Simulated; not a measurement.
**Nudged elastic band run: AlF2H5Si**

Input:

```yaml
crystal:
  periodic: [false, false, false]
  atoms:
    - { symbol: Al, position_ang: [-1.676673, -0.246299, 0.282767] }
    - { symbol: H, position_ang: [-1.903923, -1.560605, 1.100202] }
    - { symbol: F, position_ang: [-1.30168, -0.310306, -1.349394] }
    - { symbol: F, position_ang: [-2.221122, 1.218245, 0.857191] }
    - { symbol: H, position_ang: [2.612955, 0.450811, 0.657466] }
    - { symbol: Si, position_ang: [1.445077, 0.184532, -0.224103] }
    - { symbol: H, position_ang: [0.282022, 0.019369, 0.740266] }
    - { symbol: H, position_ang: [1.157071, 1.338081, -1.107293] }
    - { symbol: H, position_ang: [1.606372, -1.09393, -0.957002] }
basis:
  gaussian: { orbitals: def2-SVP }
hamiltonian:
  xc: b3lyp
neb:
  order_check: false
  images: 9
  f_tol: 0.05
  max_iterations: 60
  final_atoms:
    - { symbol: Al, position_ang: [-1.05418265, 0.20256654, -0.12619335] }
    - { symbol: H, position_ang: [-1.02563825, -1.67953039, 1.29936011] }
    - { symbol: F, position_ang: [-1.98445088, -0.94586934, -0.89999719] }
    - { symbol: F, position_ang: [-1.85562043, 1.2446687, 0.8971255] }
    - { symbol: H, position_ang: [-0.78041277, -1.16702303, 1.80907329] }
    - { symbol: Si, position_ang: [1.29264773, 0.53068516, -0.66071483] }
    - { symbol: H, position_ang: [2.05744162, 0.8978855, 0.56943964] }
    - { symbol: H, position_ang: [1.46285347, 1.6314821, -1.65727685] }
    - { symbol: H, position_ang: [1.88746116, -0.71496723, -1.23071632] }
  initial_path:
    images:
      - { positions_ang: [[-1.676673, -0.246299, 0.282767], [-1.903923, -1.560605, 1.100202], [-1.30168, -0.310306, -1.349394], [-2.221122, 1.218245, 0.857191], [2.612955, 0.450811, 0.657466], [1.445077, 0.184532, -0.224103], [0.282022, 0.019369, 0.740266], [1.157071, 1.338081, -1.107293], [1.606372, -1.09393, -0.957002]] }
      - { positions_ang: [[-1.64430341, -0.19936124, 0.17269435], [-1.58937858, -1.47132448, 1.06469004], [-1.55491732, -0.40002061, -1.34208296], [-2.22900463, 1.1383554, 0.87836725], [2.20799651, 0.20028832, 0.69980358], [1.3845159, 0.24188306, -0.26034071], [0.46513777, 0.19162313, 0.79636091], [1.33785675, 1.34941377, -1.10693447], [1.62219601, -1.05095936, -0.90245799]] }
      - { positions_ang: [[-1.61193383, -0.15242348, 0.06262169], [-1.27483415, -1.38204396, 1.02917809], [-1.80815463, -0.48973522, -1.33477192], [-2.23688727, 1.05846581, 0.89954351], [1.80303803, -0.05023436, 0.74214116], [1.3239548, 0.29923412, -0.29657843], [0.64825354, 0.36387727, 0.85245582], [1.51864249, 1.36074654, -1.10657594], [1.63802002, -1.00798872, -0.84791398]] }
      - { positions_ang: [[-1.57956424, -0.10548572, -0.04745096], [-0.96028973, -1.29276344, 0.99366613], [-2.06139195, -0.57944982, -1.32746087], [-2.2447699, 0.97857621, 0.92071976], [1.39807954, -0.30075703, 0.78447873], [1.2633937, 0.35658518, -0.33281614], [0.83136931, 0.5361314, 0.90855074], [1.69942824, 1.3720793, -1.10621741], [1.65384403, -0.96501808, -0.79336998]] }
      - { positions_ang: [[-1.54719465, -0.05854796, -0.15752362], [-0.64574531, -1.20348292, 0.95815417], [-2.31462926, -0.66916443, -1.32014983], [-2.25265254, 0.89868662, 0.94189602], [0.99312105, -0.55127971, 0.82681631], [1.2028326, 0.41393624, -0.36905385], [1.01448508, 0.70838553, 0.96464565], [1.88021399, 1.38341207, -1.10585888], [1.66966804, -0.92204744, -0.73882597]] }
      - { positions_ang: [[-1.51482507, -0.0116102, -0.26759627], [-0.33120088, -1.11420241, 0.92264222], [-2.56786658, -0.75887904, -1.31283879], [-2.26053517, 0.81879702, 0.96307227], [0.58816256, -0.80180239, 0.86915389], [1.1422715, 0.4712873, -0.40529156], [1.19760086, 0.88063966, 1.02074056], [2.06099973, 1.39474484, -1.10550035], [1.68549205, -0.87907679, -0.68428196]] }
      - { positions_ang: [[-1.42269658, 0.03122515, -0.23931569], [-0.47008836, -1.227268, 0.9979858], [-2.45118344, -0.7962771, -1.23027047], [-2.17955222, 0.90397136, 0.94988292], [0.3144475, -0.87484652, 1.05713777], [1.17234675, 0.48316687, -0.45637622], [1.36956901, 0.88408883, 0.93048038], [1.94137048, 1.44209229, -1.21585565], [1.72588587, -0.84625488, -0.79356883]] }
      - { positions_ang: [[-1.3305681, 0.0740605, -0.2110351], [-0.60897583, -1.3403336, 1.07332937], [-2.3345003, -0.83367516, -1.14770215], [-2.09856928, 0.9891457, 0.93669356], [0.04073243, -0.94789065, 1.24512165], [1.20242199, 0.49504644, -0.50746087], [1.54153716, 0.887538, 0.84022019], [1.82174123, 1.48943974, -1.32621095], [1.76627969, -0.81343297, -0.90285571]] }
      - { positions_ang: [[-1.23843962, 0.11689584, -0.18275452], [-0.7478633, -1.4533992, 1.14867295], [-2.21781716, -0.87107322, -1.06513383], [-2.01758633, 1.07432003, 0.92350421], [-0.23298264, -1.02093477, 1.43310553], [1.23249724, 0.50692602, -0.55854552], [1.71350532, 0.89098717, 0.74996001], [1.70211198, 1.53678719, -1.43656625], [1.80667351, -0.78061106, -1.01214258]] }
      - { positions_ang: [[-1.14631113, 0.15973119, -0.15447393], [-0.88675077, -1.5664648, 1.22401653], [-2.10113402, -0.90847128, -0.98256551], [-1.93660338, 1.15949437, 0.91031485], [-0.50669771, -1.0939789, 1.62108941], [1.26257248, 0.51880559, -0.60963018], [1.88547347, 0.89443633, 0.65969982], [1.58248273, 1.58413464, -1.54692155], [1.84706734, -0.74778914, -1.12142945]] }
      - { positions_ang: [[-1.05418265, 0.20256654, -0.12619335], [-1.02563825, -1.67953039, 1.29936011], [-1.98445088, -0.94586934, -0.89999719], [-1.85562043, 1.2446687, 0.8971255], [-0.78041277, -1.16702303, 1.80907329], [1.29264773, 0.53068516, -0.66071483], [2.05744162, 0.8978855, 0.56943964], [1.46285347, 1.6314821, -1.65727685], [1.88746116, -0.71496723, -1.23071632]] }
```

Run as:

```bash
$ dft run input.yaml --threads 2 --pin off --max-ram 3072MiB --backend cpu --events-out ev --progress --plain --runs-dir out
```

Output, in part (warnings, iteration lines, the closing report on the highest movable image, with atoms numbered from 0):

```
NEB end point (image 0): max|allowed force component| = 1.612e-2 eV/Å (the criterion of neb.relax_end_points is 1.000e-2)
NEB end point (image 10): max|allowed force component| = 1.274e-2 eV/Å (the criterion of neb.relax_end_points is 1.000e-2)
NEB iter   1: max|band force component| = 1.134e1 eV/Å  barrier→ = 6.7403 eV  barrier← = 6.4182 eV  Δτ_max = 0.1987 Å  (262 SCF iters)
NEB iter   2: max|band force component| = 5.189e0 eV/Å  barrier→ = 3.9190 eV  barrier← = 3.5969 eV  Δτ_max = 0.2000 Å  (239 SCF iters)
NEB iter   3: max|band force component| = 2.119e0 eV/Å  barrier→ = 2.8486 eV  barrier← = 2.5265 eV  Δτ_max = 0.2000 Å  (254 SCF iters)
NEB iter   4: max|band force component| = 4.964e0 eV/Å  barrier→ = 2.8180 eV  barrier← = 2.4960 eV  Δτ_max = 0.1016 Å  (251 SCF iters)
NEB iter   5: max|band force component| = 1.913e0 eV/Å  barrier→ = 2.5960 eV  barrier← = 2.2739 eV  Δτ_max = 0.1985 Å  (239 SCF iters)
NEB iter   6: max|band force component| = 2.667e0 eV/Å  barrier→ = 2.5848 eV  barrier← = 2.2628 eV  Δτ_max = 0.1005 Å  (245 SCF iters)
NEB iter   7: max|band force component| = 1.905e0 eV/Å  barrier→ = 2.3901 eV  barrier← = 2.0681 eV  Δτ_max = 0.1003 Å  (242 SCF iters)
NEB iter   8: max|band force component| = 9.332e-1 eV/Å  barrier→ = 2.2674 eV  barrier← = 1.9453 eV  Δτ_max = 0.2000 Å  (241 SCF iters)
NEB iter   9: max|band force component| = 9.075e-1 eV/Å  barrier→ = 2.3368 eV  barrier← = 2.0147 eV  Δτ_max = 0.2000 Å  (240 SCF iters)
NEB iter  10: max|band force component| = 5.430e0 eV/Å  barrier→ = 2.6306 eV  barrier← = 2.3086 eV  Δτ_max = 0.1004 Å  (243 SCF iters)
NEB iter  11: max|band force component| = 1.265e0 eV/Å  barrier→ = 2.2078 eV  barrier← = 1.8857 eV  Δτ_max = 0.2000 Å  (235 SCF iters)
NEB iter  12: max|band force component| = 1.756e0 eV/Å  barrier→ = 2.2913 eV  barrier← = 1.9692 eV  Δτ_max = 0.1022 Å  (238 SCF iters)
NEB iter  13: max|band force component| = 6.140e-1 eV/Å  barrier→ = 2.4129 eV  barrier← = 2.0909 eV  Δτ_max = 0.2000 Å  (240 SCF iters)
NEB iter  14: max|band force component| = 8.421e-1 eV/Å  barrier→ = 2.4391 eV  barrier← = 2.1170 eV  Δτ_max = 0.1011 Å  (243 SCF iters)
NEB iter  15: max|band force component| = 1.101e0 eV/Å  barrier→ = 2.2264 eV  barrier← = 1.9043 eV  Δτ_max = 0.1020 Å  (236 SCF iters)
NEB iter  16: max|band force component| = 8.992e-1 eV/Å  barrier→ = 2.2486 eV  barrier← = 1.9265 eV  Δτ_max = 0.0503 Å  (239 SCF iters)
NEB iter  17: max|band force component| = 7.070e-1 eV/Å  barrier→ = 2.1503 eV  barrier← = 1.8282 eV  Δτ_max = 0.0508 Å  (240 SCF iters)
NEB iter  18: max|band force component| = 2.855e-1 eV/Å  barrier→ = 2.1236 eV  barrier← = 1.8015 eV  CI = image 7  Δτ_max = 0.0992 Å  (239 SCF iters)
NEB iter  19: max|band force component| = 5.878e-1 eV/Å  barrier→ = 2.1191 eV  barrier← = 1.7970 eV  CI = image 7  Δτ_max = 0.0503 Å  (236 SCF iters)
NEB iter  20: max|band force component| = 4.192e-1 eV/Å  barrier→ = 2.1110 eV  barrier← = 1.7889 eV  CI = image 7  Δτ_max = 0.1016 Å  (236 SCF iters)
NEB iter  21: max|band force component| = 4.460e-1 eV/Å  barrier→ = 2.1081 eV  barrier← = 1.7861 eV  CI = image 7  Δτ_max = 0.1005 Å  (236 SCF iters)
NEB iter  22: max|band force component| = 8.295e-1 eV/Å  barrier→ = 2.1046 eV  barrier← = 1.7825 eV  CI = image 7  Δτ_max = 0.1015 Å  (238 SCF iters)
NEB iter  23: max|band force component| = 1.062e0 eV/Å  barrier→ = 2.1025 eV  barrier← = 1.7804 eV  CI = image 7  Δτ_max = 0.1977 Å  (237 SCF iters)
NEB iter  24: max|band force component| = 2.551e0 eV/Å  barrier→ = 2.1140 eV  barrier← = 1.7919 eV  CI = image 4  Δτ_max = 0.2000 Å  (237 SCF iters)
NEB iter  25: max|band force component| = 1.496e0 eV/Å  barrier→ = 2.0983 eV  barrier← = 1.7762 eV  CI = image 7  Δτ_max = 0.1967 Å  (235 SCF iters)
NEB iter  26: max|band force component| = 6.174e-1 eV/Å  barrier→ = 2.1012 eV  barrier← = 1.7792 eV  CI = image 7  Δτ_max = 0.1968 Å  (235 SCF iters)
NEB iter  27: max|band force component| = 4.364e-1 eV/Å  barrier→ = 2.1006 eV  barrier← = 1.7785 eV  CI = image 7  Δτ_max = 0.1076 Å  (237 SCF iters)
NEB iter  28: max|band force component| = 4.555e-1 eV/Å  barrier→ = 2.1003 eV  barrier← = 1.7783 eV  CI = image 7  Δτ_max = 0.0579 Å  (240 SCF iters)
NEB iter  29: max|band force component| = 3.921e-1 eV/Å  barrier→ = 2.1002 eV  barrier← = 1.7782 eV  CI = image 7  Δτ_max = 0.0576 Å  (232 SCF iters)
NEB iter  30: max|band force component| = 2.190e-1 eV/Å  barrier→ = 2.1002 eV  barrier← = 1.7781 eV  CI = image 7  Δτ_max = 0.0584 Å  (218 SCF iters)
NEB iter  31: max|band force component| = 9.580e-2 eV/Å  barrier→ = 2.1002 eV  barrier← = 1.7781 eV  CI = image 7  Δτ_max = 0.1007 Å  (203 SCF iters)
NEB iter  32: max|band force component| = 1.326e-1 eV/Å  barrier→ = 2.1002 eV  barrier← = 1.7781 eV  CI = image 7  Δτ_max = 0.0509 Å  (208 SCF iters)
NEB iter  33: max|band force component| = 8.677e-2 eV/Å  barrier→ = 2.1002 eV  barrier← = 1.7781 eV  CI = image 7  Δτ_max = 0.0508 Å  (212 SCF iters)
NEB iter  34: max|band force component| = 7.603e-2 eV/Å  barrier→ = 2.1002 eV  barrier← = 1.7781 eV  CI = image 7  Δτ_max = 0.0508 Å  (202 SCF iters)
NEB iter  35: max|band force component| = 8.072e-2 eV/Å  barrier→ = 2.1002 eV  barrier← = 1.7781 eV  CI = image 7  Δτ_max = 0.0254 Å  (197 SCF iters)
NEB iter  36: max|band force component| = 8.440e-2 eV/Å  barrier→ = 2.1002 eV  barrier← = 1.7781 eV  CI = image 7  Δτ_max = 0.0127 Å  (206 SCF iters)
NEB iter  37: max|band force component| = 4.965e-2 eV/Å  barrier→ = 2.1002 eV  barrier← = 1.7781 eV  CI = image 7  Δτ_max = 0.0000 Å  (422 SCF iters)
Total energy: -19983.54239829 eV, -734.3816378057 hartree
Atom 0 at    -1.427060    -0.056299     0.050157 Å, force     0.001791    -0.000457    -0.000077 eV/Å
Atom 1 at    -0.695513    -0.698488     1.402200 Å, force     0.000933     0.000633     0.000317 eV/Å
Atom 2 at    -2.185202    -1.213118    -0.888489 Å, force    -0.000453     0.000758     0.000266 eV/Å
Atom 3 at    -2.242765     1.367606     0.368162 Å, force    -0.000767    -0.000250    -0.000315 eV/Å
Atom 4 at     0.575682    -0.480453     1.012822 Å, force    -0.000417    -0.001750    -0.000559 eV/Å
Atom 5 at     0.942397     0.378767    -0.734331 Å, force     0.000852     0.000196     0.001096 eV/Å
Atom 6 at     1.430314    -0.353234     0.789020 Å, force    -0.001610     0.000848    -0.000120 eV/Å
Atom 7 at     1.777046     1.597712    -0.477661 Å, force    -0.000223     0.000059    -0.000562 eV/Å
Atom 8 at     1.825200    -0.542595    -1.521781 Å, force    -0.000107    -0.000038    -0.000046 eV/Å
Dipole moment:     0.945860     0.028123    -0.014489 e Å
```

The run converged. The profile has 2 maxima (images 3, 7) with wells between them (image 4): this band takes more than one step, which may be the mechanism or a detour left from its start path. Neighbouring images differ by up to 1.8 eV, so the band resolves the path poorly. A vibrational analysis at the climbing image gives one clearly imaginary mode, 711i cm⁻¹: a first-order saddle point. The orbitals stay closed-shell, which can raise the energy where a bond breaks towards radicals; this wasn't checked here.

Final band (atoms are numbered from 1 in the order of the input):

```json
{"image": "0", "path coordinate (Å)": "0.00", "energy (kcal/mol)": "0.0", "Al1–H2 (Å)": "1.56", "H5–Si6 (Å)": "1.49", "Al1–Si6 (Å)": "3.19"}
{"image": "1", "path coordinate (Å)": "1.04", "energy (kcal/mol)": "1.4", "Al1–H2 (Å)": "1.56", "H5–Si6 (Å)": "1.48", "Al1–Si6 (Å)": "3.30"}
{"image": "2", "path coordinate (Å)": "2.07", "energy (kcal/mol)": "42.3", "Al1–H2 (Å)": "1.56", "H5–Si6 (Å)": "1.52", "Al1–Si6 (Å)": "3.15"}
{"image": "3", "path coordinate (Å)": "3.10", "energy (kcal/mol)": "44.6", "Al1–H2 (Å)": "1.58", "H5–Si6 (Å)": "1.95", "Al1–Si6 (Å)": "2.63"}
{"image": "4", "path coordinate (Å)": "4.14", "energy (kcal/mol)": "43.3", "Al1–H2 (Å)": "1.58", "H5–Si6 (Å)": "1.84", "Al1–Si6 (Å)": "2.64"}
{"image": "5", "path coordinate (Å)": "5.17", "energy (kcal/mol)": "43.5", "Al1–H2 (Å)": "1.58", "H5–Si6 (Å)": "1.86", "Al1–Si6 (Å)": "2.65"}
{"image": "6", "path coordinate (Å)": "6.20", "energy (kcal/mol)": "43.7", "Al1–H2 (Å)": "1.59", "H5–Si6 (Å)": "1.86", "Al1–Si6 (Å)": "2.64"}
{"image": "7", "path coordinate (Å)": "7.24", "energy (kcal/mol)": "48.4", "Al1–H2 (Å)": "1.67", "H5–Si6 (Å)": "1.98", "Al1–Si6 (Å)": "2.53"}
{"image": "8", "path coordinate (Å)": "8.52", "energy (kcal/mol)": "10.8", "Al1–H2 (Å)": "2.34", "H5–Si6 (Å)": "2.77", "Al1–Si6 (Å)": "2.43"}
{"image": "9", "path coordinate (Å)": "9.81", "energy (kcal/mol)": "7.5", "Al1–H2 (Å)": "2.36", "H5–Si6 (Å)": "3.62", "Al1–Si6 (Å)": "2.43"}
{"image": "10", "path coordinate (Å)": "11.10", "energy (kcal/mol)": "7.4", "Al1–H2 (Å)": "2.36", "H5–Si6 (Å)": "3.64", "Al1–Si6 (Å)": "2.43"}
```

Run time: 8 min on 2 threads of Arm Neoverse V2, on a shared host, peak memory 0.17 GiB.
